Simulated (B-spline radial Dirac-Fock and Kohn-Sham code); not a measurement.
Th⁵³⁺: eigenvalues, ΔSCF and the reference

System: thorium as Th⁵³⁺, configuration [Kr] 4d1.

The density-functional columns are spherical, spin-unpolarised Dirac-Kohn-Sham results without Breit or QED terms: −ε is minus the orbital energy of the initial state and ΔSCF the difference of two total energies. The reference in the last column comes from Dirac-Fock ΔSCF + Breit + QED. All numbers are from a B-spline atomic structure program, in eV; a selection of levels is shown. The Kohn-Sham columns are given as differences from the reference. For the 1s level of heavy atoms much of the gap between ΔSCF and the reference is the Breit and QED part, -684.6 eV here; for other levels the error of the functional can be larger.

| level | LDA −ε − DF | LDA ΔSCF − DF | Dirac-Fock |
| --- | --- | --- | --- |
| K (1s) | -102.3 | +678.3 | 112542.8 |
| L1 (2s) | -214.0 | -35.6 | 23365.3 |
| L2 (2p1/2) | -144.9 | +78.1 | 22586.2 |
| L3 (2p3/2) | -180.4 | +2.4 | 19187.8 |
| M1 (3s) | -134.0 | -60.5 | 7958.9 |
| M2 (3p1/2) | -109.0 | -31.0 | 7616.3 |
| M3 (3p3/2) | -107.5 | -37.3 | 6802.9 |
| M4 (3d3/2) | -77.1 | +3.9 | 6271.6 |
| M5 (3d5/2) | -80.0 | -1.5 | 6105.7 |
| N1 (4s) | -51.4 | -13.2 | 3734.2 |
| N2 (4p1/2) | -29.5 | +9.4 | 3571.2 |
| N3 (4p3/2) | -32.7 | +3.3 | 3304.1 |
| N4,5 (4d) | -32.1 | +5.0 | 3052.5 |

Values without a named source are computed, but for edge energies of neutral atoms, which are taken from tables.
